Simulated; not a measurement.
All-electron atom: Cm4+ in [Rn] 5f6.

All-electron calculation, scalar-relativistic Kohn-Sham, SCAN, spin-polarised, spherical densities, finite nucleus; open shells are filled with parallel spins first (spin-orbit coupling, left out, can overturn this in heavy ions); meta-GGA in the generalised Kohn-Sham scheme; Fermi nuclear charge, rms radius 5.8153 fm. Program: a radial shooting solver on a logarithmic mesh with Libxc functionals.

Energy parts (eV):
total: -849030.44
kinetic: 1016062.92
electron-nucleus: -2161182.91
Hartree: 309971.40
exchange-correlation: -13881.86

Orbitals (lengths in bohr, moments of r in powers of bohr; <r^-3> diverges for s and p1/2):
| orbital | occ. | eigenvalue (eV) | <r^2> | <r^-3> |
|---|---|---|---|---|
| 1s down | 1 | -128878.7 | 0.0002317 | - |
| 1s up | 1 | -128878.7 | 0.0002317 | - |
| 2s up | 1 | -24573.49 | 0.003438 | - |
| 2s down | 1 | -24573.43 | 0.003438 | - |
| 2p up | 3 | -20111.44 | 0.003148 | 57080 |
| 2p down | 3 | -20111.39 | 0.003148 | 57080 |
| 3s up | 1 | -6340.403 | 0.02202 | - |
| 3s down | 1 | -6339.706 | 0.02201 | - |
| 3p up | 3 | -5109.736 | 0.02403 | 14090 |
| 3p down | 3 | -5108.937 | 0.02403 | 14090 |
| 3d up | 5 | -4106.027 | 0.02012 | 1500 |
| 3d down | 5 | -4105.311 | 0.02012 | 1500 |
| 4s up | 1 | -1697.827 | 0.1006 | - |
| 4s down | 1 | -1697.249 | 0.1007 | - |
| 4p up | 3 | -1295.105 | 0.1187 | 3792 |
| 4p down | 3 | -1294.581 | 0.1187 | 3791 |
| 4d up | 5 | -911.5398 | 0.1290 | 371.9 |
| 4d down | 5 | -910.8952 | 0.1289 | 371.8 |
| 4f up | 7 | -515.4670 | 0.1251 | 84.48 |
| 4f down | 7 | -514.4473 | 0.1249 | 84.49 |
| 5s up | 1 | -420.1645 | 0.4214 | - |
| 5s down | 1 | -417.6591 | 0.4203 | - |
| 5p up | 3 | -293.5471 | 0.5359 | 934.0 |
| 5p down | 3 | -290.3442 | 0.5351 | 940.8 |
| 5d up | 5 | -164.9679 | 0.7264 | 77.09 |
| 5d down | 5 | -161.0382 | 0.7290 | 77.58 |
| 6s up | 1 | -95.6268 | 1.955 | - |
| 6s down | 1 | -94.0040 | 2.003 | - |
| 6p up | 3 | -64.3130 | 2.862 | 161.1 |
| 6p down | 3 | -62.6675 | 2.907 | 160.0 |
| 5f up | 6 | -47.6899 | 1.536 | 9.419 |

The highest occupied level is 5f up at -47.690 eV. Summed over all electrons, <r^2> = 46.19 bohr^2, which gives a Langevin (diamagnetic) susceptibility term of -36.6 x 10^-6 cm^3/mol. The electron density at the nucleus is 9.646e+06 e/bohr^3 (large components only). The spin density at the nucleus is -11.02 e/bohr^3 (1s 0.19, 2s -5.02, 3s -25.23, 4s 22.79, 5s -64.89, 6s 61.13).

Run on one thread of a shared host, so times are rough (Arm Neoverse N1): 0.45 s of CPU time, 0.45 s wall, 15 iterations on 2228 mesh points.

Empty levels of this run are not shown, since the potential may be unsettled where no density lies.
